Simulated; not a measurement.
Reactions of `CCc1cccc(C)c1`.

Computed with an electronic-structure code on PBE0-D4/def2-TZVP structures; ΔE is electronic, products minus reactants. CCSD(T)/CBS adds triple-zeta CCSD(T) − MP2 to the extrapolated MP2 energy (def2 sets, frozen cores). This one scheme is used for every species. DFT in def2-TZVPP. Triplets are unrestricted, without spin–orbit coupling. For Ga outer-core shells are correlated without core-valence functions, which leaves a few kJ/mol of doubt a bond. Scalar relativity is left out up to krypton. Each species was taken in one conformer, which may not be the lowest.

| reaction | CCSD(T)/CBS(def2) (kJ/mol) |
| --- | --- |
| `CCc1cccc(C)c1` → `[CH2]` (triplet) + `CCc1ccccc1` | 444 |
| `CCc1cccc(C)c1` + `[OH][AlH][SiH3]` → `[CH3][Al]([OH])[SiH3]` + `Cc1cccc(C)c1` | -46 |
| `CCc1cccc(C)c1` + `O=CO` → `CCc1cccc(C(=O)O)c1` + CH₄ | -41 |
| `CCc1cccc(C)c1` + H₂ → `Cc1cccc(C)c1` + CH₄ | -66 |
| `CCc1cccc(C)c1` + CH₄ → `Cc1cccc(C)c1` + `CC` | ? |
| `CCc1cccc(C)c1` + H₂ → `CCc1ccccc1` + CH₄ | -59 |
| `CCc1cccc(C)c1` + `[NH2][GaH2]` → `CC[NH][GaH2]` + `Cc1ccccc1` | ? |
| `CCc1cccc(C)c1` → `[CH2]` (triplet) + `Cc1cccc(C)c1` | 437 |
| `CCc1cccc(C)c1` + `[AlH3]` → `C[CH2][AlH2]` + `Cc1ccccc1` | -16 |
| `CCc1cccc(C)c1` + `CO[SiH](O)F` → `CO[SiH](F)OC` + `Cc1cccc(C)c1` | ? |

Task: Fill in the missing values. (Estimate.)

Result: the program gave: `CCc1cccc(C)c1` + CH₄ → `Cc1cccc(C)c1` + `CC`: +10.1 kJ/mol; `CCc1cccc(C)c1` + `[NH2][GaH2]` → `CC[NH][GaH2]` + `Cc1ccccc1`: +41.0 kJ/mol; `CCc1cccc(C)c1` + `CO[SiH](O)F` → `CO[SiH](F)OC` + `Cc1cccc(C)c1`: +58.4 kJ/mol.

Largest T1 diagnostic: 0.016, for `O=CO`.

Wall times of runs on species here (2 to 21 atoms): PBE0-D4/def2-TZVPP single point (18 runs), 0.05 to 10 s each on 2 to 4 threads, plus one NVIDIA H100 GPU for 6 of the runs; PBE0-D4/def2-TZVP vibrational analysis (13 runs), 0.15 s to 5.7 min each on 2 to 4 threads, plus one NVIDIA H100 GPU for one of the runs. They ran on various AMD EPYC, Arm Neoverse and Intel Xeon processors (where recorded). Some hosts and some GPUs were shared, so the times are rough. The program was a development build.
